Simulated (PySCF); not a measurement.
Isomers of C5H10GeN2Si, one conformer each; single-point electronic energies without zero-point terms and without any empirical dispersion term.

Level: PBE0/pcSseg-1 in PySCF, non-relativistic, each on one gas-phase PBE0-D3(BJ)/def2-SVP geometry that isn't relaxed in the solvent. The solvent is an IEF-PCM continuum (cavity from Bondi-type radii × 1.2). Only the electrostatic response of the medium enters. Spin–orbit coupling is left out although an atom past zinc is present.

```csv
isomer,"relative energy, gas (kcal/mol)",dipole (D)
`[SiH3][NH][GeH2][C]1=CC=NC=C1`,0.0,2.03
`C=Cc1c[n]([GeH3])nc1[SiH3]`,37.0,2.97
```

How do the relative energies look in dimethylsulfoxide (ε = 46.83)?

| isomer | relative energy, solvent (kcal/mol) | E(solvent) − E(gas) (kcal/mol) | dipole in solvent (D) |
| --- | --- | --- | --- |
| `[SiH3][NH][GeH2][C]1=CC=NC=C1` | 0.0 | -6.0 | 2.86 |
| `C=Cc1c[n]([GeH3])nc1[SiH3]` | 37.3 | -5.6 | 3.99 |

The order is unchanged. Conformers: `[SiH3:1][NH:2][GeH2:3][c:4]1[cH:5][cH:6][n:7][cH:8][cH:9]1` with Si1–N2–Ge3–C4 71°, N2–Ge3–C4–C5 -83°; `[CH2:1]=[CH:2][c:3]1[cH:4][n:5]([GeH3:6])[n:7][c:8]1[SiH3:9]` with C1–C2–C3–C4 -3°. `[SiH3][NH][GeH2][C]1=CC=NC=C1` gains most from the continuum, while `C=Cc1c[n]([GeH3])nc1[SiH3]` has the largest gas-phase dipole. The gains span 0.4 kcal/mol, the gas-phase energies 37.0 kcal/mol.

Timing: 4 timed runs behind this (PBE0/pcSseg-1 NMR shielding; inputs of 19 atoms) took 92 s to 2.7 min of wall time each, on one thread of Arm Neoverse N1 or Intel Xeon at 2.5 GHz. The hosts were shared with other jobs.
